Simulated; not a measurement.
Es89+, configuration [Ne].

Calculated with a radial shooting solver on a logarithmic mesh with Libxc functionals: scalar-relativistic Kohn-Sham, PBE, spin-polarised, spherical densities, point nucleus.

Energy parts (eV):
total: -586077.79
kinetic: 770932.88
electron-nucleus: -1383470.37
Hartree: 32005.72
exchange-correlation: -5546.03

Orbitals (lengths in bohr, moments of r in powers of bohr):
| orbital | occ. | eigenvalue (eV) | <r^4> |
|---|---|---|---|
| 1s | 2 | -149154.0 | 1.294e-07 |
| 2s | 2 | -36065.46 | 0.00001612 |
| 2p | 6 | -30872.36 | 0.00001557 |
| 3s | 0 | -14823.71 | 0.0004341 |
| 3p | 0 | -13326.27 | 0.0004994 |
| 3d | 0 | -12479.31 | 0.0003348 |

The highest occupied level is 2p at -30872 eV. Summed over all electrons, <r^2> = 0.02332 bohr^2, which gives a Langevin (diamagnetic) susceptibility term of -0.0185 x 10^-6 cm^3/mol. For comparison, the ionisation energy in NIST's Atomic Spectra Database is 29700 eV (theoretical). In exact Kohn-Sham theory the highest level is minus the ionisation energy, but local and semilocal functionals leave it too shallow, through self-interaction and a potential that decays too fast; potentials with the right tail come closer. The density falls to 0.001 e/bohr^3 at r = 0.24 bohr.

Beside tabulated values, note that scalar-relativistic runs lack spin-orbit coupling.

Run time: the calculation behind this needed 0.15 s of wall time on one thread (processor not recorded).
